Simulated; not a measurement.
Species: Rh2+. Configuration: [Kr] 4d6.5 5s0.5 (fractional occupations, a model configuration). Calculated with a radial shooting solver on a logarithmic mesh with Libxc functionals: scalar-relativistic Kohn-Sham, HCTH/407, spin-polarised, spherical densities, point nucleus; open shells are filled with parallel spins first (spin-orbit coupling, left out, can overturn this in heavy ions).

Normalised radial functions P(r) = r R(r), r in bohr:

r	4d up	4d down	5s up
0.002283	0.0000	0.0000	0.0317
0.002637	0.0000	0.0000	0.0357
0.003021	0.0000	0.0000	0.0398
0.003489	0.0000	0.0000	0.0446
0.00403	0.0001	0.0001	0.0498
0.004654	0.0001	0.0001	0.0553
0.005375	0.0001	0.0001	0.0611
0.006207	0.0002	0.0002	0.0671
0.007168	0.0003	0.0003	0.0731
0.008279	0.0004	0.0004	0.0791
0.009561	0.0007	0.0006	0.0846
0.01104	0.0010	0.0010	0.0893
0.01275	0.0014	0.0014	0.0929
0.01473	0.0021	0.0021	0.0947
0.01687	0.0031	0.0031	0.0942
0.01949	0.0046	0.0045	0.0908
0.0225	0.0067	0.0066	0.0836
0.02599	0.0097	0.0096	0.0719
0.03001	0.0141	0.0139	0.0551
0.03466	0.0202	0.0200	0.0329
0.04003	0.0287	0.0284	0.0055
0.04623	0.0404	0.0399	-0.0263
0.05339	0.0562	0.0555	-0.0609
0.06166	0.0771	0.0761	-0.0956
0.07121	0.1040	0.1026	-0.1264
0.08224	0.1378	0.1360	-0.1484
0.09498	0.1789	0.1766	-0.1565
0.1088	0.2241	0.2211	-0.1468
0.1257	0.2770	0.2734	-0.1151
0.1451	0.3321	0.3277	-0.0609
0.1676	0.3841	0.3789	0.0117
0.1936	0.4259	0.4200	0.0931
0.2236	0.4486	0.4422	0.1691
0.2582	0.4425	0.4360	0.2223
0.2982	0.3989	0.3926	0.2359
0.3444	0.3118	0.3063	0.1989
0.3977	0.1802	0.1759	0.1100
0.4593	0.0091	0.0066	-0.0187
0.5304	-0.1894	-0.1896	-0.1628
0.6126	-0.3973	-0.3944	-0.2890
0.7018	-0.5832	-0.5768	-0.3614
0.8105	-0.7476	-0.7373	-0.3631
0.9361	-0.8595	-0.8456	-0.2766
1.081	-0.9072	-0.8906	-0.1109
1.248	-0.8903	-0.8730	0.1060
1.442	-0.8185	-0.8027	0.3348
1.665	-0.7072	-0.6952	0.5347
1.923	-0.5741	-0.5698	0.6725
2.221	-0.4363	-0.4459	0.7287
2.565	-0.3084	-0.3362	0.7012
2.962	-0.2008	-0.2439	0.6055
3.421	-0.1192	-0.1658	0.4705
3.919	-0.0663	-0.1006	0.3370
4.526	-0.0322	-0.0479	0.2149
5.227	-0.0138	-0.0189	0.1226
6.037	-0.0051	-0.0064	0.0605
6.972	-0.0016	-0.0019	0.0250
8.052	-0.0004	-0.0005	0.0085
9.299	-0.0001	-0.0001	0.0023

4d up: eigenvalue -29.394 eV, 1 radial node at r = 0.462 bohr, <r> = 1.39 bohr, 90 % of the charge inside 2.17 bohr. 4d down: eigenvalue -26.202 eV, 1 radial node at r = 0.462 bohr, <r> = 1.45 bohr, 90 % of the charge inside 2.32 bohr. 5s up: eigenvalue -21.011 eV, 4 radial nodes at r = 0.0411, 0.164, 0.451, 1.17 bohr, <r> = 2.56 bohr, 90 % of the charge inside 3.72 bohr.

Cost: the run behind this took 0.28 s of wall time on one thread (processor not recorded).
